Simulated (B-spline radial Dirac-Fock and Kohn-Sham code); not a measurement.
Binding energies of Pa²⁰⁺

System: the Pa²⁰⁺ ion, [Xe] 4f14 5d3; nuclear rms radius 5.6995 fm (A = 231).

Calculated with a radial finite-basis atomic code, using multi-electron Dirac-Fock with separately optimised hole states, Breit and Lamb-shift corrections added in first order. Electron correlation is not included. Energies are counted from the vacuum level.

All terms are in eV, carry their sign (relaxation lowers the binding energy) and add up to the binding energy; ⟨r⟩ is the mean radius of the orbital in the initial state.

```
subshell  −ε (Koopmans)  relaxation    Breit  self-energy  vacuum polarisation  binding energy  ⟨r⟩ (bohr)
       K       113852.1      -92.88  -462.18      -326.51                80.28        113050.8       0.014
      L1        21718.2      -51.67   -57.08       -52.96                12.52         21569.0       0.057
      L2        20923.3      -57.34   -94.26        -4.33                 1.39         20768.8       0.047
      L3        17293.1      -51.55   -50.86        -4.82                -0.38         17185.5       0.057
      M1         5865.3      -25.40   -11.34       -12.46                 2.92          5819.1       0.149
      M2         5505.6      -26.91   -19.07        -1.33                 0.36          5458.6       0.141
      M3         4661.9      -23.82    -9.62        -1.27                -0.12          4627.0       0.159
      M4         4093.2      -27.34    -8.44         0.80                -0.13          4058.1       0.137
      M5         3922.3      -26.31    -5.59         0.36                -0.12          3890.6       0.142
      N1         1840.5       -7.75    -2.70        -3.31                 0.78          1827.5       0.325
      N2         1677.5       -7.89    -4.57        -0.29                 0.09          1664.9       0.323
      N3         1454.8       -6.45    -2.05        -0.28                -0.04          1446.0       0.357
      N4         1193.0       -6.77    -1.52         0.24                -0.04          1184.9       0.355
      N5         1151.5       -6.35    -0.83         0.13                -0.04          1144.4       0.365
      N6          808.5       -7.05    -0.14         0.20                -0.03           801.5       0.354
      N7          797.9       -6.82     0.16         0.16                -0.03           791.3       0.359
      O1          717.9       -1.07    -0.73        -0.89                 0.21           715.4       0.661
      O2          647.8       -1.05    -1.16        -0.07                 0.02           645.5       0.681
      O3          589.0       -0.81    -0.51        -0.06                -0.01           587.6       0.741
    O4,5          483.2       -0.63    -0.23         0.05                -0.01           482.4       0.810
```

For the deepest level, K (1s), the Breit terms make up -0.409 % of the binding energy, QED -0.218 % and orbital relaxation -0.082 %.

Spin-orbit splittings: 2p 3583.3 eV, 3p 831.6 eV, 3d 167.5 eV, 4p 218.9 eV, 4d 40.57 eV, 4f 10.18 eV, 5p 57.89 eV.

Going to the tabulated ground configuration of the next ion removes an electron from O4,5 (5d), computed at 482.4 eV. NIST lists 488 ± 4 eV as the ionisation energy of this species (theoretical), +5.61 eV from the computed value. Where a p, d or f shell is open in either ion the computed value averages over both j values and all terms, while the table refers to the lowest levels; that difference holds spin-orbit splitting (largest in heavy or highly charged ions), term energies where several electrons share open shells, and correlation, and it can reach 10 % or more.
